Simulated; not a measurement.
input.yaml

```yaml
crystal:
  periodic: [false, false, false]
  atoms:
    - { symbol: B, position_ang: [0.0, 0.0, 0.0] }
    - { symbol: F, position_ang: [0.0, 0.0, 1.57] }
    - { symbol: "N", position_ang: [1.3423, 0.0, -0.775] }
    - { symbol: H, position_ang: [1.8089, -0.9179, -1.0268] }
    - { symbol: H, position_ang: [1.7937, 0.9179, -1.0532] }
    - { symbol: "N", position_ang: [-1.3423, 0.0, -0.775] }
    - { symbol: H, position_ang: [-2.0112, -0.8164, -0.6764] }
    - { symbol: H, position_ang: [-1.5914, 0.8164, -1.4036] }
    - { symbol: "N", position_ang: [0.0, 0.0, 3.15] }
    - { symbol: H, position_ang: [-0.496, -0.7725, 3.68] }
    - { symbol: H, position_ang: [0.496, 0.7725, 3.68] }
magnetization:
  spin_polarized: true
  initial_magnetization: 1
basis:
  gaussian: { orbitals: cc-pVDZ }
hamiltonian:
  xc: lda
relax:
  f_tol: 0.15
  max_steps: 25
  restrain:
    - { distance: [1, 8], at: 1.28, k: 30.0 }
    - { distance: [0, 1], at: 2.52, k: 30.0 }
```

Launched with:

```bash
$ dft run input.yaml --threads 4 --pin off --max-ram 5120MiB --backend cpu --events-out ev --progress --plain --runs-dir out
```

Hardware: 4 threads of Intel(R) Xeon(R) Platinum 8259CL CPU @ 2.50GHz (Skylake/Cascade Lake) (shared host).

Question: Roughly how long does this run take, and how much memory?

Answer: 32 s, with a peak of 0.2 GiB, for 25 ionic steps.
